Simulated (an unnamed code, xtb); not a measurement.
PBE against PBE0 for C2H7OSi (SMILES C[Si](C)O), multiplicity 2. Each level is taken at its own relaxed geometries (xtb for GFN2-xTB; the unnamed code for the rest; where no basis is named, def2-TZVP; DFT functionals carry a dispersion term only where D3 is named).

The structure compared is the lowest at PBE0 among those that both levels reach and that pass the checks made (modes over 15 cm⁻¹, clear bonding, no singlet with degenerate open orbitals and, where defined, T1 under 0.022 for singlets or 0.03 for open shells and <S²> within 0.1 of the pure value). Its geometry at PBE0:

```xyz
11

C      1.5853    -0.4952     0.0897
Si     0.0525     0.4730     0.5413
C     -1.5116    -0.4413     0.0425
O      0.1904     1.9083    -0.2846
H      2.4881     0.0421     0.3856
H      1.5884    -1.4700     0.5825
H      1.6220    -0.6546    -0.9933
H     -1.5080    -0.6346    -1.0360
H     -2.4101     0.1307     0.2848
H     -1.5763    -1.3997     0.5640
H     -0.5208     2.5412    -0.1764
```
Charge 0, spin multiplicity 2.

| quantity | GFN2-xTB | PBE | PBE0 | PBE − PBE0 |
|---|---|---|---|---|
| C[C](O)[SiH3] (Cs) above C[Si](C)O (C1) (kcal/mol) | 24.9 | 51.3 | 52.2 | -0.9 |
| mean C–H bond (Å) | 1.087 | 1.100 | 1.093 | +0.007 |
| mean C–Si bond (Å) | 1.904 | 1.887 | 1.874 | +0.014 |
| mean O–H bond (Å) | 0.952 | 0.970 | 0.958 | +0.012 |
| mean O–Si bond (Å) | 1.647 | 1.682 | 1.662 | +0.021 |
| highest mode (cm⁻¹) | 3684 | 3758 | 3922 | -164 |
| harmonic zero-point energy (kcal/mol) | 54.14 | 52.95 | 54.59 | -1.64 |

Energy differences are electronic, without zero-point terms. The ab initio and DFT runs are unrestricted. Only some starts were tried; other isomers or loose complexes may lie lower. Modes are matched by rank, not by symmetry. 

PBE0 is itself an approximate functional, so these are differences between two approximations. Differences are taken before rounding.
Like structures have the same bonds, angles within 12° and torsions within 30°; open shells and d-metal species must also agree within 0.045 Å and 12 % in the top mode, and such a diatomic may not be both longer by over 0.015 Å and stiffer by over 3 % at one level, to screen out the grossest mismatches of electronic state.
GFN2-xTB: This xTB method has no spin polarisation; the multiplicity only sets the occupations.
Bonds are judged by distance (1.2 times the sum of covalent radii, 1.32 for bridging hydrogen, 1.5 where pieces are held stiffly; atoms across a flat four-ring of two O, N, S or halogen bridges, and doubly bridged s-block atoms, are not joined).
